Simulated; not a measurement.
Program: an electronic-structure code.

input.yaml

```yaml
crystal:
  lattice:
    - [7.67918, 0.0, 0.0]
    - [0.0, 7.67918, 0.0]
    - [0.0, 0.0, 17.2555]
  atoms:
    - { symbol: H, position: [0.409392, 0.0, 0.0579525] }
    - { symbol: H, position: [0.090608, 0.0, 0.0579525] }
    - { symbol: H, position: [0.909392, 0.0, 0.0579525] }
    - { symbol: H, position: [0.590608, 0.0, 0.0579525] }
    - { symbol: H, position: [0.409392, 0.5, 0.0579525] }
    - { symbol: H, position: [0.090608, 0.5, 0.0579525] }
    - { symbol: H, position: [0.909392, 0.5, 0.0579525] }
    - { symbol: H, position: [0.590608, 0.5, 0.0579525] }
    - { symbol: Si, position: [0.25, 0.0, 0.1081105] }
    - { symbol: Si, position: [0.75, 0.0, 0.1081105] }
    - { symbol: Si, position: [0.25, 0.5, 0.1081105] }
    - { symbol: Si, position: [0.75, 0.5, 0.1081105] }
    - { symbol: Si, position: [0.24989398, 0.25035054, 0.18339949] }
    - { symbol: Si, position: [0.75003262, 0.25034333, 0.18339514] }
    - { symbol: Si, position: [0.24999867, 0.7493859, 0.18989541] }
    - { symbol: Si, position: [0.74997832, 0.74938501, 0.18988218] }
    - { symbol: Si, position: [-4.608e-05, 0.24138796, 0.2601762] }
    - { symbol: Si, position: [0.49996427, 0.24249592, 0.25980355] }
    - { symbol: Si, position: [-4.385e-05, 0.753347, 0.2715943] }
    - { symbol: Si, position: [0.50000803, 0.75369983, 0.27153181] }
    - { symbol: Si, position: [-0.00011967, 0.01017099, 0.34914261] }
    - { symbol: Si, position: [0.50001549, 0.01117331, 0.34821895] }
    - { symbol: Si, position: [-0.00010558, 0.49069107, 0.3456788] }
    - { symbol: Si, position: [0.49997484, 0.49129897, 0.34574851] }
    - { symbol: Si, position: [0.25097483, 0.06158788, 0.42710432] }
    - { symbol: Si, position: [0.74894768, 0.06146308, 0.42725391] }
    - { symbol: Si, position: [0.25012048, 0.34598103, 0.38468348] }
    - { symbol: Si, position: [0.74973683, 0.34587244, 0.38476851] }
    - { symbol: C, position: [0.49651749, 0.76228491, 0.52009937] }
    - { symbol: O, position: [0.49511109, 0.75277702, 0.58593797] }
basis:
  ecutwfc: 420.0
kpoints:
  mp_grid: { grid: [2, 2, 1] }
hamiltonian:
  xc: pbe
  pseudopotentials: { kind: paw, paw: { folder: soft_1 } }
scf:
  occupations: { method: fermi_dirac, width: 0.02 }
  lower_state_search: "off"
  max_iter: 83
neb:
  images: 7
  f_tol: 0.05
  initial_path: idpp
  max_iterations: 8
  constraints: [{ sites: [0, 1, 2, 3, 4, 5, 6, 7, 8, 9, 10, 11] }]
  final_atoms:
    - { symbol: H, position: [0.409392, 0.0, 0.0579525] }
    - { symbol: H, position: [0.090608, 0.0, 0.0579525] }
    - { symbol: H, position: [0.909392, 0.0, 0.0579525] }
    - { symbol: H, position: [0.590608, 0.0, 0.0579525] }
    - { symbol: H, position: [0.409392, 0.5, 0.0579525] }
    - { symbol: H, position: [0.090608, 0.5, 0.0579525] }
    - { symbol: H, position: [0.909392, 0.5, 0.0579525] }
    - { symbol: H, position: [0.590608, 0.5, 0.0579525] }
    - { symbol: Si, position: [0.25, 0.0, 0.1081105] }
    - { symbol: Si, position: [0.75, 0.0, 0.1081105] }
    - { symbol: Si, position: [0.25, 0.5, 0.1081105] }
    - { symbol: Si, position: [0.75, 0.5, 0.1081105] }
    - { symbol: Si, position: [0.24989398, 0.25035054, 0.18339949] }
    - { symbol: Si, position: [0.75003262, 0.25034333, 0.18339514] }
    - { symbol: Si, position: [0.24999867, 0.7493859, 0.18989541] }
    - { symbol: Si, position: [0.74997832, 0.74938501, 0.18988218] }
    - { symbol: Si, position: [-4.608e-05, 0.24138796, 0.2601762] }
    - { symbol: Si, position: [0.49996427, 0.24249592, 0.25980355] }
    - { symbol: Si, position: [-4.385e-05, 0.753347, 0.2715943] }
    - { symbol: Si, position: [0.50000803, 0.75369983, 0.27153181] }
    - { symbol: Si, position: [-0.00011967, 0.01017099, 0.34914261] }
    - { symbol: Si, position: [0.50001549, 0.01117331, 0.34821895] }
    - { symbol: Si, position: [-0.00010558, 0.49069107, 0.3456788] }
    - { symbol: Si, position: [0.49997484, 0.49129897, 0.34574851] }
    - { symbol: Si, position: [0.25097483, 0.06158788, 0.42710432] }
    - { symbol: Si, position: [0.74894768, 0.06146308, 0.42725391] }
    - { symbol: Si, position: [0.25012048, 0.34598103, 0.38468348] }
    - { symbol: Si, position: [0.74973683, 0.34587244, 0.38476851] }
    - { symbol: C, position: [0.49651749, 0.76228491, 0.52009937] }
    - { symbol: O, position: [0.49511109, 0.75277702, 0.58593797] }
  order_check: true
```

Launched with:

```bash
$ dft run input.yaml --threads 2 --pin off --max-ram 5120MiB --backend cpu --events-out ev --progress --plain --runs-dir out
```

Q: What does the program answer?

A: The input was rejected before any iteration.

```
Error: invalid value for `neb.final_atoms`: is identical to crystal.atoms — the two endpoints must differ for a path to exist
```

Run time: the PBE path search behind this (30 atoms in its input) lasted 0.03 s of wall time on 2 threads of Arm Neoverse V1. The host was shared, so the time is rough. The program was a development build.
